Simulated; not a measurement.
All-electron atom: Pr+ in [Xe] 4f3 6s1.

All-electron calculation, scalar-relativistic Kohn-Sham, PBE, spin-polarised, spherical densities, finite nucleus; open shells are filled with parallel spins first (spin-orbit coupling, left out, can overturn this in heavy ions); Fermi nuclear charge, rms radius 4.8919 fm. Program: a radial shooting solver on a logarithmic mesh with Libxc functionals.

Energy parts (eV):
| part | energy |
|---|---|
| total | -251343.77 |
| kinetic | 266920.87 |
| electron-nucleus | -609449.03 |
| Hartree | 97053.73 |
| exchange-correlation | -5869.33 |

Orbitals (lengths in bohr, moments of r in powers of bohr; r(max) is where P^2 peaks):
orbital  occ.  eigenvalue (eV)      <r>      <r^4>   <1/r>   r(max)
1s up       1        -41817.74  0.02410  1.645e-06   64.68  0.01541
1s down     1        -41817.73  0.02410  1.645e-06   64.68  0.01541
2s up       1        -6732.160   0.1031  0.0002698   14.93  0.08725
2s down     1        -6732.151   0.1031  0.0002698   14.93  0.08725
2p up       3        -6024.649  0.09055  0.0001981   14.11  0.07028
2p down     3        -6024.643  0.09055  0.0001981   14.11  0.07028
3s up       1        -1456.968   0.2724    0.01087   5.430   0.2491
3s down     1        -1456.245   0.2723    0.01085   5.432   0.2491
3p up       3        -1232.838   0.2705    0.01136   5.136   0.2439
3p down     3        -1232.118   0.2704    0.01133   5.139   0.2438
3d up       5        -918.0460   0.2476   0.009360   4.873   0.2006
3d down     5        -917.4871   0.2474   0.009334   4.876   0.2005
4s up       1        -294.8832   0.6227     0.2785   2.266   0.5791
4s down     1        -292.8190   0.6224     0.2780   2.267   0.5789
4p up       3        -221.6875   0.6597     0.3667   2.088   0.6046
4p down     3        -219.5950   0.6593     0.3661   2.089   0.6043
4d up       5        -116.9983   0.7276     0.6176   1.820   0.6359
4d down     5        -114.8669   0.7274     0.6186   1.820   0.6354
5s up       1         -45.4217    1.504      9.582  0.8789    1.351
5s down     1         -43.9245    1.514      9.841  0.8713    1.358
5p up       3         -27.7637    1.758      19.12  0.7424    1.530
5p down     3         -26.5250    1.771      19.65  0.7349    1.542
6s up       1          -8.4333    4.035      492.4  0.3116    3.586
4f up       3          -7.7015    1.160      12.32   1.192   0.6927
4f down     0          -5.8060    1.205      15.57   1.168   0.6932

The highest occupied level is 4f up at -7.701 eV. The density falls to 0.001 e/bohr^3 at r = 4.62 bohr. Summed over all electrons, <r^2> = 61.67 bohr^2, which gives a Langevin (diamagnetic) susceptibility term of -48.8 x 10^-6 cm^3/mol. The spin density at the nucleus is 22.01 e/bohr^3 (1s 0.09, 2s -0.13, 3s -3.79, 4s -0.64, 5s 4.29, 6s 22.18). For comparison, the ionisation energy in NIST's Atomic Spectra Database is 10.63 eV (semi-empirical). In exact Kohn-Sham theory the highest level is minus the ionisation energy, but local and semilocal functionals leave it too shallow, through self-interaction and a potential that decays too fast; potentials with the right tail come closer. The electron density at the nucleus is 4.336e+05 e/bohr^3 (large components only). Spin moment in Bohr magnetons: 4.

Run time: the calculation behind this took 0.24 s on one thread (processor not recorded).
